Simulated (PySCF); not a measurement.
# [OsO2(CH3)2]2+ at several levels of theory

Computed with PySCF 2.14.0 (density fitting, no spin-orbit coupling) at the geometry relaxed with PBE:

```xyz
11
[OsO2(CH3)2]2+ (singlet)
Os    0.2196    0.0633   -0.0522
O     1.6639   -0.7890    0.1418
O     0.0807    1.7337    0.1486
C    -2.8857   -0.6755   -0.0179
H    -3.4897   -1.2850   -0.7662
H    -3.3058   -1.1675    0.9130
H    -3.1449    0.3982   -0.0947
C    -1.5019   -1.0671   -0.1379
H    -0.9378   -0.6134   -1.2442
H    -0.2602   -0.2470    1.4676
H    -1.2462   -2.1554   -0.0532
```

| level | basis | state | HOMO (eV) | gap (eV) | charge on Os1 (e) | dipole about the centre of mass (D) | largest force component (eV/Å) |
| --- | --- | --- | --- | --- | --- | --- | --- |
| PBE | Os def2-SVP with ECP60, O def2-SVP, C def2-SVP, H def2-SVP | singlet | -19.55 | 2.61 | 1.06 | 10.44 | 0.05 |
| BP86 | the same | singlet | -19.66 | 2.62 | 1.06 | 10.47 | 0.16 |
| M06-L | the same | singlet | -19.79 | 2.83 | 1.31 | 10.46 | 0.68 |
| BLYP | the same | singlet | -19.43 | 2.63 | 1.07 | 10.36 | 0.68 |
| TPSSh | the same | singlet | -20.18 | 3.53 | 1.18 | 10.41 | 0.69 |
| PBE | Os x2c-SVPall, O x2c-SVPall, C x2c-SVPall, H x2c-SVPall | singlet | -19.68 | 2.61 | 0.30 | 10.65 | 0.57 |

Charges are Mulliken's, which hang on the basis. The relaxation used the grid (50, 194), these runs (75, 302) or, all-electron (x2c bases, spin-free X2C Hamiltonian), (99, 590).

What does PBE with Os def2-TZVP with ECP60, O def2-TZVP, C def2-TZVP, H def2-TZVP give here?

state singlet, HOMO (eV) -19.47, gap (eV) 2.68, charge on Os1 (e) 1.19, dipole about the centre of mass (D) 10.29, largest force component (eV/Å) 0.34. Time: 28 s on 2 threads of Arm Neoverse V1 (shared host), from free ions and atoms.

In the first row's basis the gap widens with exact exchange: 2.6 to 2.8 eV for PBE, BP86, BLYP, M06-L (none); 3.5 eV for TPSSh (a fixed share).

On relaxing from the template, bonds within or between ligands changed, so the formula names the start rather than the bonding at the end. No frequency check is given that shows the relaxed geometry to be a minimum.
